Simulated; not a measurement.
The numbers below are computed, except where a source is named.
Isoelectronic series with 49 electrons, all held in the configuration [Kr] 4d10 5s2 5p1, which need not be the ground one along the series. Code: a radial shooting solver on a logarithmic mesh with Libxc functionals. Model: scalar-relativistic Kohn-Sham, SCAN, spin-polarised, spherical densities, finite nucleus; open shells are filled with parallel spins first (spin-orbit coupling, left out, can overturn this in heavy ions); meta-GGA in the generalised Kohn-Sham scheme; Fermi nuclear charge, rms radius of each element as measured or else 0.836 A^(1/3) + 0.57 fm. Total energies (hartree) and mean radii <r> (bohr):

ion    E (hartree)   5p up  5s down   5s up  4d down
Ce9+    -8841.5591   1.470    1.351   1.357   0.7263
Gd15+  -11199.1110   1.137    1.066   1.069   0.5903
Ho18+  -12497.9618   1.025   0.9667  0.9690   0.5407
Ta24+  -15345.4506  0.8601   0.8154  0.8167   0.4638
Os27+  -16898.6677  0.7965   0.7557  0.7571   0.4332
Au30+  -18541.7242  0.7418   0.7043  0.7053   0.4064
At36+  -22109.4730  0.6523   0.6185  0.6192   0.3618
Ra39+  -24040.8779  0.6151   0.5823  0.5829   0.3430
Pa42+  -26076.9065  0.5818   0.5497  0.5502   0.3260
Pu45+  -28220.7515  0.5518   0.5200  0.5204   0.3106
Bk48+  -30480.2091  0.5246   0.4928  0.4932   0.2965
Fm51+  -32859.0881  0.4998   0.4678  0.4681   0.2837
Lr54+  -35365.2444  0.4771   0.4447  0.4450   0.2718
Sg57+  -38007.3041  0.4563   0.4232  0.4235   0.2609
Mt60+  -40793.5376  0.4370   0.4031  0.4034   0.2508

Timing: 15 timed runs behind this needed 0.29 to 3 s of wall time each (median 0.34 s), on one thread (processor not recorded).
